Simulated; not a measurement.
Exchange energies: the exact (Fock) value of the Kohn-Sham orbitals and density-functional approximations, in hartree. Species: Te4+ [Kr] 4d10 5s2; As [Ar] 3d10 4s2 4p3; N [He] 2s2 2p3. Calculated with a radial shooting solver on a logarithmic mesh with Libxc functionals: non-relativistic Kohn-Sham, exchange-only B88, spin-polarised, spherical densities, point nucleus. Every spin shell is full or empty, so the densities are truly spherical. Functionals are evaluated on that one density, not self-consistently.

| functional | Te4+ | As | N |
|---|---|---|---|
| exact | -167.576 | -81.3525 | -6.56478 |
| LDA | -159.53 | -76.792 | -5.8746 |
| PW91 | -167.57 | -81.477 | -6.5501 |
| PW86 | -167.24 | -81.537 | -6.6201 |
| WC | -166.15 | -80.639 | -6.4192 |
| SOGGA | -163.80 | -79.327 | -6.2742 |
| B86b | -167.57 | -81.522 | -6.5753 |
| G96 | -168.17 | -81.712 | -6.5691 |
| APBE | -168.09 | -81.829 | -6.6167 |
| SCAN | -167.85 | -81.626 | -6.5762 |
| MS2 | -166.58 | -81.114 | -6.5990 |
| Tao-Mo | -166.22 | -80.935 | -6.5952 |

Cost: 3 timed runs behind this needed 0.15 to 0.29 s of wall time each, on one thread (processor not recorded).
